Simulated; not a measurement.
Kinetic energies: the exact non-interacting value of the Kohn-Sham orbitals and orbital-free approximations, as 100 (|E| - |E exact|)/|E exact|, negative where the magnitude is too small. Species: Bh [Rn] 5f14 6d5 7s2; P [Ne] 3s2 3p3; S4+ [Ne] 3s2. Calculated with a radial shooting solver on a logarithmic mesh with Libxc functionals: non-relativistic Kohn-Sham, PBE, spin-polarised, spherical densities, point nucleus. Every spin shell is full or empty, so the densities are truly spherical. Functionals are evaluated on that one density, not self-consistently.

functional            Bh        P      S4+
exact (hartree)  36733.1  340.654  393.280
Thomas-Fermi       -4.19    -7.37    -7.33
von Weizsacker    -67.91   -38.08   -38.33
TF + vW           +27.90   +54.55   +54.34
TF + vW/9          -0.62    -0.49    -0.47
TF + vW/5          +2.23    +5.02    +5.01
LC94               +0.04    +0.19    +0.21
APBEK              +0.06    +0.33    +0.33
revAPBEK           +0.17    +0.70    +0.70
Perdew 92          -0.62    -0.48    -0.46
Thakkar            -0.85    0.00    +0.01
Pearson            -0.75    -1.59    -1.58
LKT               +14.28   +31.39   +31.28
PG1               +11.10   +25.48   +25.39
DePristo-Kress     -0.19    +0.08    +0.09
Ernzerhof          -0.44    +0.16    +0.18

Cost: 3 timed runs behind this took 0.19 to 0.52 s of wall time each, on one thread (processor not recorded).
